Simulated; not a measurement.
`BN[SiH](C)Cl` + `[OH][AlH][CH2]S` → `B[O][AlH][CH2]S` + `C[SiH](N)Cl`  (ligand exchange at a B–N bond)

Isolated molecules relaxed with PBE0-D4/def2-TZVP; ΔE leaves out vibrations. CBS: MP2 limit from def2 TZ/QZ plus the TZ coupled-cluster correction, frozen cores. Functionals use def2-TZVPP. One conformer a species, not always the lowest.

```json
{"level": "ωB97X-V", "ΔE (kcal/mol)": "-1.6"}
{"level": "ωB97M-V", "ΔE (kcal/mol)": "-1.3"}
{"level": "PBE", "ΔE (kcal/mol)": "-0.9"}
{"level": "r2SCAN", "ΔE (kcal/mol)": "-1.5"}
{"level": "PBE0", "ΔE (kcal/mol)": "-1.3"}
{"level": "SCS-MP2/def2-TZVPP", "ΔE (kcal/mol)": "-1.4"}
{"level": "HF/def2-QZVPP", "ΔE (kcal/mol)": "-5.7"}
{"level": "HF/CBS(def2)", "ΔE (kcal/mol)": "-5.7"}
```

(1) What does CCSD(T)/CBS give? (An estimate is asked.)

Largest T1 diagnostic among the species: 0.013.

Results:

(1) The program gave: -1.0 kcal/mol. The listed levels differ from it by -0.6, -0.3, 0.1, -0.5, -0.3, -0.4, -4.7, -4.7 kcal/mol.

In def2-TZVPP, CCSD(T) changes the Hartree–Fock value by +4.6 kcal/mol (the triples alone add +0.7 kcal/mol) and MP2 changes it by +4.9 kcal/mol. The D4 term adds +0.7 kcal/mol with B3LYP and +0.4 kcal/mol with PBE0; it sums over pairs of atoms, weighted by their polarisabilities, and B3LYP, whose exchange is more repulsive, gets the larger term.

B3LYP here is the variant with VWN-RPA as its local correlation; programs differ in this.

CCSD(T)/CBS has its own doubt, a few kJ/mol and more with outer-core shells, so smaller differences from it don't rank the levels.

Wall times of runs on species here (9 to 12 atoms): PBE0-D4/def2-TZVPP single point (4 runs), 2.8 to 4.1 s each on 2 to 4 threads; PBE0-D4/def2-TZVP vibrational analysis (2 runs), 95 s to 2.5 min each on 2 threads, plus one NVIDIA H100 GPU for one of the runs. They ran on various AMD EPYC and Arm Neoverse processors. The hosts and some GPUs were shared, so the times are rough. The program was a development build.
